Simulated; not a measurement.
Computed with an electronic-structure code on PBE0-D4/def2-TZVP structures; ΔE is electronic, products minus reactants. CCSD(T)/CBS adds triple-zeta CCSD(T) − MP2 to the extrapolated MP2 energy (def2 sets, frozen cores). This one scheme is used for every species. Functionals use def2-TZVPP. HSE06 is defined as in plane-wave codes. Elements past krypton have def2 core potentials. For Te outer-core shells are correlated without core-valence functions, which leaves a few kJ/mol of doubt a bond. One conformer a species, not always the lowest.

Reaction (formal exchange of groups at a Te–B bond): `NB(F)[TeH]` + `BC=O` → `O=CB[TeH]` + `NBF`

```tsv
level	ΔE (kcal/mol)	difference from CCSD(T)/CBS
BLYP-D4	-11.4	0.6
B97M-V	-11.8	0.2
HSE06-D4	-11.7	0.3
BHLYP-D4	-12.4	-0.4
revPBE	-11.3	0.7
PBE0	-11.7	0.3
RPA@PBE/def2-TZVPP	-11.8	0.2
MP2/def2-SVP	-11.7	0.3
HF/CBS(def2)	-12.7	-0.7
CCSD/CBS(def2)	-12.1	-0.1
CCSD(T)/CBS	-12.0	0
```

Largest T1 diagnostic among the species: 0.021, so the coupled-cluster value is less sure than usual.

Leaving LDA and LC-ωPBE aside and taking each functional with its dispersion term where it has one, the values, not all of them listed here, spread over 1.9 kcal/mol, from BHLYP-D4 to ωB97M-V. LDA lies +0.7 kcal/mol from PBE without D4. From BLYP to BHLYP (50 % exact exchange), in def2-TZVPP and without D4, ΔE moves by −0.8 kcal/mol.

CCSD(T)/CBS has its own doubt, a few kJ/mol and more with outer-core shells, so smaller differences from it don't rank the levels.

Wall-clock times of runs on species here (6 to 7 atoms): HSE06-D4/def2-TZVPP single point, 0.55 s; BHLYP-D4/def2-TZVPP single point (4 runs), 0.45 to 7.5 s each; wB97M-V/def2-TZVPP single point (4 runs), 1.6 to 22 s each; PBE0-D4/def2-TZVP vibrational analysis (4 runs), 11 s to 3 min each. They ran on 2 threads of various Arm Neoverse processors (where recorded). Some hosts were shared with other jobs. The program was a development build.
